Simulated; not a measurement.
A made-up structure of C2H4BN, singlet:

```json
{"atom": "B1", "x (Å)": "0.0751", "y (Å)": "-1.3348", "z (Å)": "0.1907"}
{"atom": "N2", "x (Å)": "-0.0481", "y (Å)": "0.0805", "z (Å)": "-0.0293"}
{"atom": "C3", "x (Å)": "1.0868", "y (Å)": "-0.6133", "z (Å)": "0.5160"}
{"atom": "C4", "x (Å)": "-0.7160", "y (Å)": "1.2005", "z (Å)": "-0.4355"}
{"atom": "H5", "x (Å)": "-1.6969", "y (Å)": "1.0870", "z (Å)": "-0.8211"}
{"atom": "H6", "x (Å)": "-0.2255", "y (Å)": "2.1361", "z (Å)": "-0.3480"}
{"atom": "H7", "x (Å)": "2.0738", "y (Å)": "-0.4188", "z (Å)": "0.8944"}
{"atom": "H8", "x (Å)": "-0.5247", "y (Å)": "-2.3077", "z (Å)": "0.0632"}
```

It is relaxed with PBE-D4/def2-SVP and then PBE0-D4/def2-TZVP. Atoms count as bonded within 1.22 times the sum of their covalent radii (H–H: 0.88 Å). The end point is not checked to be a true minimum.

Q: Does its bonding change? (Judge from chemistry; the calculation decides.)

A: By the calculation: No: no bond forms or breaks.

Where it ends: The first stage lowers the energy by 1.01 eV in 6 steps. It ends as C₂H₄BN ([CH2][N]1[BH][CH]1):
B1  (0.014, -1.442, 0.178)
N2  (-0.085, 0.017, -0.037)
C3  (1.055, -0.546, 0.495)
C4  (-0.621, 1.130, -0.388)
H5  (-1.623, 1.123, -0.795)
H6  (-0.072, 2.057, -0.276)
H7  (1.972, -0.080, 0.812)
H8  (-0.615, -2.430, 0.041)
(Å)

Labels in which every atom is bracketed show which atoms are joined, not bond orders.

For scale, one of the runs: PBE0-D4/def2-TZVP relaxation, 148 basis functions, launched by `dft run in.yaml --threads 2 --pin off --events-out ev --progress --plain --max-ram 4352MiB`. Hardware: 2 CPU threads of an Arm Neoverse N1, shared host. Wall time about 23 s.
